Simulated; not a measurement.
## Reading a saddle point

A first-order saddle point of AlSiN₂H₉, closed shell, PBE0-D4/def2-TZVP, with one imaginary mode of 1160i cm⁻¹:

Al1  (-0.686, -0.081, -0.339)
Si2  (1.588, 0.663, 0.843)
N3  (-1.464, -1.002, 0.955)
N4  (-0.501, -0.591, -2.023)
H5  (-0.005, 1.401, 0.071)
H6  (-0.960, 1.626, -0.421)
H7  (2.593, 1.450, 0.077)
H8  (1.542, 1.184, 2.239)
H9  (2.078, -0.749, 0.910)
H10  (-2.397, -1.374, 0.886)
H11  (-1.133, -1.065, 1.903)
H12  (-0.496, 0.036, -2.809)
H13  (-0.158, -1.498, -2.295)
(Å)

Program: an electronic-structure code. Basis: def2-TZVPP and def2-QZVPP. Cores are frozen in the correlated methods. Extrapolation: Hartree–Fock as exp(−7.88 √X), correlation as X^−2.97.

Problem. Which contacts change along the imaginary mode, and what lies on either side? (Judge from chemistry; the calculation decides.)

Solution. Computed: The step is AlSiN₂H₇ ([NH2][Al]([NH2])[SiH3]) + H₂ → AlN₂H₅ ([NH2][AlH][NH2]) + SiH₄, with the molecules in contact on both sides. Shortening one way: Al1–H6, Si2–H5; lengthening the same way: Al1–Si2, H5–H6.
```
   pair  one side (Å)  saddle (Å)  other side (Å)
 Al1–H6          3.27        1.73            1.58
 Si2–H5          3.92        1.92            1.49
Al1–Si2          2.44        2.67            3.41
  H5–H6          0.75        1.10            2.84
```

Problem. Which side is lower, and how far does the saddle lie above each? (Judge from chemistry; the value comes from the calculation.)

Solution. The calculation gives: The side with Al1–H6, Si2–H5 short is lower by 18.4 kJ/mol; the saddle lies 180.3 kJ/mol above it and 161.9 kJ/mol above the other (CCSD(T) at an estimated basis limit (MP2 extrapolated from triple and quadruple zeta, plus CCSD(T) − MP2 in triple zeta); electronic energies).

The T1 diagnostic stays at or below 0.013.

Labels in which every atom is bracketed show which atoms are joined, not bond orders.

For scale, one of the runs: CCSD(T)/def2-TZVPP, 272 basis functions (an equivalent command: `dft run in.yaml --threads 4`). Time: 100 s of wall clock on 4 CPU threads; the host was shared. Peak host memory: 6.8 GiB.
